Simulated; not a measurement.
Reactions of `C[NH][Zr]([OH])([F])[Cl]`.

Gas-phase electronic energies from the program, PBE0-D4/def2-TZVP geometries. CCSD(T)/CBS adds triple-zeta CCSD(T) − MP2 to the extrapolated MP2 energy (def2 sets, frozen cores). This one scheme is used for every species. DFT in def2-TZVPP. Elements past krypton have def2 core potentials. For Se, Zr outer-core shells are correlated without core-valence functions, which leaves a few kJ/mol of doubt a bond. Scalar relativity is left out up to krypton. One conformer a species, not always the lowest.

| reaction | CCSD(T)/CBS(def2) (kJ/mol) |
| --- | --- |
| `C[NH][Zr]([OH])([F])[Cl]` + H₂Se → `[OH][Zr]([F])([Cl])[SeH]` + CH₃NH₂ | -33 |
| `C[NH][Zr]([OH])([F])[Cl]` + `C#CB(F)F` → `C#[C][Zr]([OH])([F])[Cl]` + `CNB(F)F` | ? |
| `C[NH][Zr]([OH])([F])[Cl]` + `C#C` → `C#[C][Zr]([OH])([F])[Cl]` + CH₃NH₂ | 43 |
| `C[NH][Zr]([OH])([F])[Cl]` + `N=C=O` → `O=C=[N][Zr]([OH])([F])[Cl]` + CH₃NH₂ | ? |
| `C[NH][Zr]([OH])([F])[Cl]` + H₂S → `[OH][Zr]([F])([SH])[Cl]` + CH₃NH₂ | -23 |
| `C[NH][Zr]([OH])([F])[Cl]` + `CCO` → `CC[O][Zr]([OH])([F])[Cl]` + CH₃NH₂ | -78 |

Problem. Fill in the missing values. (Estimate.)

Solution. The program gave: `C[NH][Zr]([OH])([F])[Cl]` + `C#CB(F)F` → `C#[C][Zr]([OH])([F])[Cl]` + `CNB(F)F`: -37.8 kJ/mol; `C[NH][Zr]([OH])([F])[Cl]` + `N=C=O` → `O=C=[N][Zr]([OH])([F])[Cl]` + CH₃NH₂: -62.6 kJ/mol.

Largest T1 diagnostic: 0.018, for `N=C=O`.

Wall-clock times of runs on species here (3 to 13 atoms): PBE0-D4/def2-TZVPP single point (14 runs), 0.25 to 8 s each on 2 to 4 threads, plus one NVIDIA H100 GPU for 2 of the runs; PBE0-D4/def2-TZVP vibrational analysis (12 runs), 2.9 s to 2.9 min each on 2 to 4 threads, plus one NVIDIA H100 GPU for 3 of the runs. They ran on AMD EPYC 7R13 or Arm Neoverse V1 (where recorded). Some hosts and some GPUs were shared with other jobs. The program was a development build.
